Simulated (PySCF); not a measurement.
Identify the unknown among the candidates.

All candidates are C2H11OPSi2.

* Valence photoelectron: vertical ionisation energy: 9.08 eV [ΔSCF CAM-B3LYP/def2-SVPD]
* 13C NMR: chemical shifts (computed TMS as zero) by class: 63.4 (1 C), 20.0 (1 C) ppm [GIAO CAM-B3LYP/pcSseg-1]
* 1H NMR: chemical shifts (computed TMS as zero) by class: 5.43 (1 H), 3.83 (1 H), 3.51 (1 H), 3.44 (3 H), 1.36 (2 H), 1.28 (3 H) ppm [GIAO CAM-B3LYP/pcSseg-1]
* Dipole: 0.57 D [CAM-B3LYP/def2-SVPD]
* UV, strongest line: among the 10 lowest singlet transitions: S4 at 6.65 eV (186 nm, f = 0.292) [TDDFT CAM-B3LYP/def2-SVPD]
* Rotational structure: rotational constants A, B, C: 1.897, 1.099, 0.760 GHz [PBE0-D3(BJ)/def2-SVP]
* Triplet: lowest triplet excitation (Tamm–Dancoff): 5.28 eV [TDA CAM-B3LYP/def2-SVPD]

The electronic properties come from PySCF, for the isolated species, density fitting. Levels stand in brackets. The structure is a single PBE0-D3(BJ)/def2-SVP conformer in the gas phase; no vibrational or solvent corrections. NMR values are class means; diastereotopic atoms form classes of their own.

Problem. Which candidate is it?
A. `CO[C@@H]([SiH3])[SiH2]P`
B. `CCO[Si@H]([SiH3])P`
C. `CCO[SiH2][SiH2]P`
D. `CCO[SiH2]P[SiH3]`
E. `COC[Si@@H]([SiH3])P`

Solution. B. It is `CCO[Si@H]([SiH3])P`. Numbering: `[CH3:1][CH2:2][O:3][Si@H:4]([SiH3:5])[PH2:6]`. 2 carbons fall into 2 classes; from least to most shielded: sp3 carbon bound to oxygen [C2] (63.4 ppm), methyl carbon [C1] (20.0 ppm). Hydrogen classes from least to most shielded: 1 H on an oxygen-bound silicon, Si4 (5.43 ppm), 1 H on an sp3 carbon bound to oxygen, C2 (3.83 ppm), 1 H on an sp3 carbon bound to oxygen, C2 (3.51 ppm), 3 H on an SiH3 silicon, Si5 (3.44 ppm), 2 H on a three-coordinate phosphorus, P6 (1.36 ppm, a mean of values up to 0.6 ppm apart in this geometry), 3 H on a methyl carbon, C1 (1.28 ppm, a mean of values up to 0.5 ppm apart in this geometry). The first electron is taken from the HOMO, whose largest Löwdin shares are 0.50 on the three-coordinate phosphorus, 0.16 on the oxygen-bound silicon, 0.11 on the SiH3 silicon and 0.07 on the silyl ether oxygen. The optimised geometry has point group C1 and is an asymmetric top.

The others, at the same levels:
- `CCO[SiH2]P[SiH3]` fails: its computed 1H shifts are 5.04 (2 H), 4.00 (3 H), 3.65 (2 H), 1.24 (1 H), 1.21 (3 H) ppm, vertical ionisation energy is 9.33 eV (against 9.08 eV) and lowest triplet excitation (Tamm–Dancoff) is 5.49 eV (against 5.28 eV).
- `CO[C@@H]([SiH3])[SiH2]P` fails: its computed 13C shifts are 61.7 (1 C), 58.8 (1 C) ppm, 1H shifts are 4.51 (1 H), 4.12 (1 H), 3.88 (3 H), 3.29 (3 H), 2.48 (1 H), 1.68 (2 H) ppm and lowest triplet excitation (Tamm–Dancoff) is 5.64 eV (against 5.28 eV).
- `COC[Si@@H]([SiH3])P` fails: its computed vertical ionisation energy is 9.49 eV (against 9.08 eV), lowest triplet excitation (Tamm–Dancoff) is 5.56 eV (against 5.28 eV) and strongest line among the 10 lowest singlet transitions is S6 at 7.13 eV (174 nm, f = 0.123) (against S4 at 6.65 eV).
- `CCO[SiH2][SiH2]P` fails: its computed 1H shifts are 4.77 (2 H), 3.81 (2 H), 3.57 (2 H), 1.30 (3 H), 1.19 (2 H) ppm, vertical ionisation energy is 9.24 eV (against 9.08 eV) and strongest line among the 10 lowest singlet transitions is S6 at 7.08 eV (175 nm, f = 0.315) (against S4 at 6.65 eV).

Each candidate is one conformer, not necessarily the lowest. Dipoles, sizes and rotational constants follow the conformer. The torsions of the flexible species, by atom-mapped SMILES:
- `[CH3:1][CH2:2][O:3][Si@H:4]([SiH3:5])[PH2:6]`: C1–C2–O3–Si4 -169°, C2–O3–Si4–Si5 180°, H–P6–Si4–O3 -178°, H–P6–Si4–O3 87°
- `[CH3:1][CH2:2][O:3][SiH2:4][PH:5][SiH3:6]`: C1–C2–O3–Si4 -94°, C2–O3–Si4–P5 157°, O3–Si4–P5–Si6 -31°
- `[CH3:1][O:2][C@@H:3]([SiH3:4])[SiH2:5][PH2:6]`: C1–O2–C3–Si4 88°, O2–C3–Si5–P6 50°, H–P6–Si5–C3 -171°, H–P6–Si5–C3 -77°
- `[CH3:1][O:2][CH2:3][Si@@H:4]([SiH3:5])[PH2:6]`: C1–O2–C3–Si4 180°, O2–C3–Si4–Si5 46°, H–P6–Si4–C3 80°, H–P6–Si4–C3 174°
- `[CH3:1][CH2:2][O:3][SiH2:4][SiH2:5][PH2:6]`: C1–C2–O3–Si4 180°, C2–O3–Si4–Si5 180°, O3–Si4–Si5–P6 179°, H–P6–Si5–Si4 47°, H–P6–Si5–Si4 -47°

Wall times with 17 atoms in the input: CAM-B3LYP/pcSseg-1 NMR shielding (4 runs), 23 to 36 s each; PBE0-D3(BJ)/def2-SVP geometry optimisation, 2.1 min; TDDFT CAM-B3LYP/def2-SVPD (5 runs), 1.7 to 4.8 min each. They ran on one thread (processor not recorded). The times give a sense of scale, and aren't a controlled comparison.
